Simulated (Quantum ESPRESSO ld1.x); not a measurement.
Pa LXII, configuration [Ar] 3d10 4s2 (the NIST ground configuration). All-electron calculation, scalar-relativistic Kohn-Sham, LDA (Slater exchange, VWN5 correlation), spin-polarised, spherical densities, point nucleus. Program: ld1.x of Quantum ESPRESSO 7.5.

Normalised radial functions P(r) = r R(r), r in bohr:

r              3s       3p      3d
0.001585   0.7383   0.0430  0.0004
0.001788   0.7886   0.0521  0.0005
0.002016   0.8395   0.0630  0.0007
0.002254   0.8869   0.0752  0.0009
0.002542   0.9368   0.0909  0.0012
0.002866   0.9844   0.1098  0.0017
0.003206   1.0257   0.1308  0.0022
0.003614   1.0648   0.1575  0.0031
0.004075   1.0966   0.1894  0.0042
0.004558   1.1175   0.2246  0.0056
0.005139   1.1279   0.2690  0.0077
0.005794   1.1228   0.3213  0.0106
0.006481   1.1010   0.3781  0.0142
0.007307   1.0560   0.4486  0.0193
0.008239   0.9848   0.5297  0.0263
0.009216   0.8917   0.6158  0.0351
0.01039    0.7603   0.7194  0.0475
0.01172    0.5938   0.8345  0.0642
0.0131     0.4058   0.9514  0.0847
0.01477    0.1702   1.0848  0.1135
0.01666   -0.0974   1.2232  0.1513
0.01863   -0.3701   1.3522  0.1968
0.02101   -0.6766   1.4831  0.2591
0.02369   -0.9832   1.5969  0.3385
0.02671   -1.2697   1.6814  0.4385
0.02987   -1.4974   1.7211  0.5532
0.03368   -1.6725   1.7063  0.7022
0.03797   -1.7478   1.6161  0.8802
0.04247   -1.7039   1.4506  1.0733
0.04789   -1.5142   1.1753  1.3076
0.054     -1.1665   0.7943  1.5657
0.06039   -0.7036   0.3479  1.8202
0.06809   -0.0827  -0.2105  2.0948
0.07678    0.6230  -0.8205  2.3537
0.08588    1.3010  -1.3961  2.5617
0.09682    1.9748  -1.9667  2.7259
0.1092     2.5167  -2.4319  2.8067
0.1221     2.8442  -2.7238  2.7909
0.1377     2.9656  -2.8497  2.6673
0.1552     2.8457  -2.7714  2.4367
0.1736     2.5470  -2.5307  2.1402
0.1958     2.0906  -2.1379  1.7640
0.2207     1.5760  -1.6706  1.3651
0.2469     1.1152  -1.2304  1.0083
0.2784     0.6998  -0.8115  0.6749
0.3138     0.3940  -0.4839  0.4131
0.3539     0.1967  -0.2580  0.2285
0.3958     0.0912  -0.1281  0.1187
0.4463     0.0347  -0.0529  0.0519
0.5032     0.0112  -0.0187  0.0197
0.5628     0.0033  -0.0060  0.0069
0.6345     0.0007  -0.0015  0.0019
0.7154     0.0001  -0.0003  0.0004
0.8002     0.0000  -0.0001  0.0001
0.9023     0.0000  0.0000  0.0000

3s: eigenvalue -8782.3 eV, 2 radial nodes at r = 0.0160, 0.0691 bohr, <r> = 0.148 bohr, 90 % of the charge inside 0.216 bohr. 3p: eigenvalue -7798.9 eV, 1 radial node at r = 0.0652 bohr, <r> = 0.151 bohr, 90 % of the charge inside 0.224 bohr. 3d: eigenvalue -6975.6 eV, 0 radial nodes, <r> = 0.136 bohr, 90 % of the charge inside 0.209 bohr.

Time and hardware: the calculation behind this took 0.7 s (wall time) on one thread (processor not recorded).
